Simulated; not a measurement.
Q: Name a neutral molecule of C, N, Si and H with HOMO–LUMO gap (PBE0/def2-TZVPP) between 6.05 and 6.35 eV and HOMO energy (PBE/def2-TZVPP) between -5.60 and -5.30 eV (PBE0-D4/def2-TZVP geometry).

A: `C1=NC[SiH2]1` (6.06 eV, -5.53 eV); `CC1=N[SiH2]1` (6.15 eV, -5.36 eV); `C/C=N\[SiH3]` (6.28 eV, -5.54 eV); `C=N[SiH2]N` (6.16 eV, -5.56 eV); `C/N=C(\C)[SiH3]` (6.24 eV, -5.43 eV); `CC(C)=N[SiH3]` (6.22 eV, -5.43 eV). Other molecules can fit too; these were computed, each in one conformer that needn't be the lowest.

Wall times of runs on species here: PBE0-D4/def2-TZVP vibrational analysis (4 runs), 2.1 to 2.7 min each. They ran on 2 threads of various Arm Neoverse and Intel Xeon processors. Shared hosts; development build.
